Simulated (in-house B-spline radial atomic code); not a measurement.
Whole-atom quantities along the 51-electron series, configuration [Kr] 4d10 4f5. Computed with a B-spline radial code for spherical atoms: non-relativistic Hartree-Fock, average of the configuration, point nuclei.

For ions that NIST doesn't list, the configuration is carried over from the isoelectronic series.

This level leaves out relativity, spin-orbit splitting included, which matters for heavy ions.

```json
{"ion": "Bi32+", "Z": "83", "E/Z² (Eh)": "-2.8411", "Σ<r²> (bohr²)": "4.5805", "n(0)/Z³ (bohr⁻³)": "0.71867", "Lamb diamagnetic shielding (ppm)": "9480.29", "repulsion over attraction": "0.11696"}
{"ion": "Po33+", "Z": "84", "E/Z² (Eh)": "-2.8501", "Σ<r²> (bohr²)": "4.4157", "n(0)/Z³ (bohr⁻³)": "0.71898", "Lamb diamagnetic shielding (ppm)": "9612.54", "repulsion over attraction": "0.11584"}
{"ion": "At34+", "Z": "85", "E/Z² (Eh)": "-2.8589", "Σ<r²> (bohr²)": "4.2599", "n(0)/Z³ (bohr⁻³)": "0.71929", "Lamb diamagnetic shielding (ppm)": "9744.78", "repulsion over attraction": "0.11473"}
{"ion": "Rn35+", "Z": "86", "E/Z² (Eh)": "-2.8675", "Σ<r²> (bohr²)": "4.1125", "n(0)/Z³ (bohr⁻³)": "0.71959", "Lamb diamagnetic shielding (ppm)": "9877.01", "repulsion over attraction": "0.11363"}
{"ion": "Fr36+", "Z": "87", "E/Z² (Eh)": "-2.876", "Σ<r²> (bohr²)": "3.9729", "n(0)/Z³ (bohr⁻³)": "0.71989", "Lamb diamagnetic shielding (ppm)": "10009.2", "repulsion over attraction": "0.11256"}
{"ion": "Ra37+", "Z": "88", "E/Z² (Eh)": "-2.8843", "Σ<r²> (bohr²)": "3.8405", "n(0)/Z³ (bohr⁻³)": "0.72018", "Lamb diamagnetic shielding (ppm)": "10141.4", "repulsion over attraction": "0.1115"}
{"ion": "Ac38+", "Z": "89", "E/Z² (Eh)": "-2.8924", "Σ<r²> (bohr²)": "3.7148", "n(0)/Z³ (bohr⁻³)": "0.72046", "Lamb diamagnetic shielding (ppm)": "10273.6", "repulsion over attraction": "0.11046"}
{"ion": "Th39+", "Z": "90", "E/Z² (Eh)": "-2.9004", "Σ<r²> (bohr²)": "3.5953", "n(0)/Z³ (bohr⁻³)": "0.72074", "Lamb diamagnetic shielding (ppm)": "10405.8", "repulsion over attraction": "0.10944"}
{"ion": "Pa40+", "Z": "91", "E/Z² (Eh)": "-2.9083", "Σ<r²> (bohr²)": "3.4817", "n(0)/Z³ (bohr⁻³)": "0.72101", "Lamb diamagnetic shielding (ppm)": "10538", "repulsion over attraction": "0.10843"}
{"ion": "U41+", "Z": "92", "E/Z² (Eh)": "-2.916", "Σ<r²> (bohr²)": "3.3735", "n(0)/Z³ (bohr⁻³)": "0.72128", "Lamb diamagnetic shielding (ppm)": "10670.2", "repulsion over attraction": "0.10744"}
{"ion": "Np42+", "Z": "93", "E/Z² (Eh)": "-2.9235", "Σ<r²> (bohr²)": "3.2705", "n(0)/Z³ (bohr⁻³)": "0.72154", "Lamb diamagnetic shielding (ppm)": "10802.4", "repulsion over attraction": "0.10647"}
{"ion": "Pu43+", "Z": "94", "E/Z² (Eh)": "-2.9309", "Σ<r²> (bohr²)": "3.1721", "n(0)/Z³ (bohr⁻³)": "0.7218", "Lamb diamagnetic shielding (ppm)": "10934.5", "repulsion over attraction": "0.10551"}
{"ion": "Am44+", "Z": "95", "E/Z² (Eh)": "-2.9382", "Σ<r²> (bohr²)": "3.0783", "n(0)/Z³ (bohr⁻³)": "0.72206", "Lamb diamagnetic shielding (ppm)": "11066.7", "repulsion over attraction": "0.10457"}
{"ion": "Cm45+", "Z": "96", "E/Z² (Eh)": "-2.9454", "Σ<r²> (bohr²)": "2.9886", "n(0)/Z³ (bohr⁻³)": "0.72231", "Lamb diamagnetic shielding (ppm)": "11198.8", "repulsion over attraction": "0.10365"}
{"ion": "Bk46+", "Z": "97", "E/Z² (Eh)": "-2.9524", "Σ<r²> (bohr²)": "2.9029", "n(0)/Z³ (bohr⁻³)": "0.72255", "Lamb diamagnetic shielding (ppm)": "11331", "repulsion over attraction": "0.10273"}
{"ion": "Cf47+", "Z": "98", "E/Z² (Eh)": "-2.9593", "Σ<r²> (bohr²)": "2.8209", "n(0)/Z³ (bohr⁻³)": "0.7228", "Lamb diamagnetic shielding (ppm)": "11463.1", "repulsion over attraction": "0.10184"}
{"ion": "Es48+", "Z": "99", "E/Z² (Eh)": "-2.9661", "Σ<r²> (bohr²)": "2.7424", "n(0)/Z³ (bohr⁻³)": "0.72303", "Lamb diamagnetic shielding (ppm)": "11595.3", "repulsion over attraction": "0.10095"}
{"ion": "Fm49+", "Z": "100", "E/Z² (Eh)": "-2.9728", "Σ<r²> (bohr²)": "2.6672", "n(0)/Z³ (bohr⁻³)": "0.72327", "Lamb diamagnetic shielding (ppm)": "11727.4", "repulsion over attraction": "0.10008"}
{"ion": "Md50+", "Z": "101", "E/Z² (Eh)": "-2.9793", "Σ<r²> (bohr²)": "2.5951", "n(0)/Z³ (bohr⁻³)": "0.72349", "Lamb diamagnetic shielding (ppm)": "11859.5", "repulsion over attraction": "0.09923"}
{"ion": "No51+", "Z": "102", "E/Z² (Eh)": "-2.9858", "Σ<r²> (bohr²)": "2.526", "n(0)/Z³ (bohr⁻³)": "0.72372", "Lamb diamagnetic shielding (ppm)": "11991.6", "repulsion over attraction": "0.098388"}
{"ion": "Lr52+", "Z": "103", "E/Z² (Eh)": "-2.9921", "Σ<r²> (bohr²)": "2.4596", "n(0)/Z³ (bohr⁻³)": "0.72394", "Lamb diamagnetic shielding (ppm)": "12123.8", "repulsion over attraction": "0.09756"}
{"ion": "Rf53+", "Z": "104", "E/Z² (Eh)": "-2.9983", "Σ<r²> (bohr²)": "2.3959", "n(0)/Z³ (bohr⁻³)": "0.72416", "Lamb diamagnetic shielding (ppm)": "12255.9", "repulsion over attraction": "0.096745"}
```

(1) With what power of Z does the column «Σ<r²> (bohr²)» change over this range?

Answers

(1) A fit of the logarithm of its size against log Z from Z = 83 to 104 has slope -2.87. Unscreened non-relativistic hydrogenic orbitals would give -2.

Timing: 22 timed runs behind this took 0.05 to 0.18 s of wall time each (median 0.08 s), on one thread (processor not recorded).
